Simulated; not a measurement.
Reactions of `C[SiH](N)O[SiH3]`.

Gas-phase electronic energies from the program, PBE0-D4/def2-TZVP geometries. CBS: MP2 limit from def2 TZ/QZ plus the TZ coupled-cluster correction, frozen cores. This one scheme is used for every species, atoms too. DFT in def2-TZVPP. B3LYP here is the variant with VWN-RPA as its local correlation; programs differ in this. No spin–orbit coupling; open shells (•) take unrestricted orbitals. Spin–orbit coupling would lower the free atoms: a little for C, O, Si. Elements past krypton have def2 core potentials. Bonds to Ge, In, Sn are less sure, by a few kJ/mol each and by 10 to 20 or more in all where they break to atoms, as the def2 sets lack core-valence functions. Scalar relativity is left out up to krypton. One conformer a species, not always the lowest.

```json
{"reaction": "`C[SiH](N)O[SiH3]` → CH₃NH₂ + `[SiH]O[SiH3]`", "B3LYP-D4 (eV)": "3.55", "ωB97M-V (eV)": "3.61", "r2SCAN-D4 (eV)": "3.86"}
{"reaction": "`C[SiH](N)O[SiH3]` → `C[Si]N` + silanol", "B3LYP-D4 (eV)": "2.97", "ωB97M-V (eV)": "2.97", "r2SCAN-D4 (eV)": "3.13"}
{"reaction": "`C[SiH](N)O[SiH3]` + `BC` → `C[SiH2]N` + `BCO[SiH3]`", "B3LYP-D4 (eV)": "2.40", "ωB97M-V (eV)": "2.42", "r2SCAN-D4 (eV)": "2.44"}
{"reaction": "`C[SiH](N)O[SiH3]` + `NB(F)S` → `N[SiH2]O[SiH3]` + `CNB(F)S`", "B3LYP-D4 (eV)": "0.85", "ωB97M-V (eV)": "0.90", "r2SCAN-D4 (eV)": "0.91"}
{"reaction": "`C[SiH](N)O[SiH3]` + `C=C[SiH2]O` → `C=C[SiH2]O[SiH3]` + `C[SiH](N)O`", "B3LYP-D4 (eV)": "0.01", "ωB97M-V (eV)": "0.02", "r2SCAN-D4 (eV)": "0.02"}
{"reaction": "`C[SiH](N)O[SiH3]` + `B[SiH2]B` → `B[SiH2][SiH](C)N` + `BO[SiH3]`", "B3LYP-D4 (eV)": "-0.31", "ωB97M-V (eV)": "-0.26", "r2SCAN-D4 (eV)": "-0.31"}
{"reaction": "`C[SiH](N)O[SiH3]` + `C=[CH][SnH2][F]` → `C=C[SiH](C)O[SiH3]` + `[NH2][SnH2][F]`", "B3LYP-D4 (eV)": "0.40", "ωB97M-V (eV)": "0.43", "r2SCAN-D4 (eV)": "0.40"}
{"reaction": "`C[SiH](N)O[SiH3]` + `[OH][In]([SH])[Cl]` → `[SiH3][O][In]([SH])[Cl]` + `C[SiH](N)O`", "B3LYP-D4 (eV)": "0.11", "ωB97M-V (eV)": "0.08", "r2SCAN-D4 (eV)": "0.09"}
{"reaction": "`C[SiH](N)O[SiH3]` → C• + 9 H• + N• + O• + 2 Si•", "B3LYP-D4 (eV)": "52.21", "ωB97M-V (eV)": "52.36", "r2SCAN-D4 (eV)": "52.05"}
{"reaction": "`C[SiH](N)O[SiH3]` + `B[CH2][GeH2][NH2]` → `C[SiH](N)[GeH2][NH2]` + `BCO[SiH3]`", "B3LYP-D4 (eV)": "2.29", "ωB97M-V (eV)": "2.38", "r2SCAN-D4 (eV)": "2.37"}
```

(1) Give the CCSD(T)/CBS values in the same order. (Best estimate.)

Largest T1 diagnostic: 0.015, for `B[SiH2]B`.

## Answers

(1) The program gave: 3.68, 3.02, 2.47, 0.87, 0.00, -0.24, 0.42, 0.05, 52.32, 2.45 eV.

Wall times of runs on species here (6 to 16 atoms): PBE0-D4/def2-TZVPP single point (24 runs), 0.75 to 8 s each on 2 to 4 threads, plus one NVIDIA H100 GPU for 3 of the runs; r2SCAN-D4/def2-TZVPP single point (24 runs), 1.1 to 10 s each on 2 to 4 threads, plus one NVIDIA H100 GPU for 3 of the runs; PBE0-D4/def2-TZVP relaxation (24 runs), 4.4 s to 1.8 min each on 2 to 4 threads, plus one NVIDIA H100 GPU for 4 of the runs; PBE0-D4/def2-TZVP vibrational analysis (15 runs), 22 s to 7.6 min each on 2 to 4 threads, plus one NVIDIA H100 GPU for one of the runs. They ran on various AMD EPYC, Arm Neoverse and Intel Xeon processors (where recorded). Some hosts and some GPUs were shared with other jobs. The program was a development build.
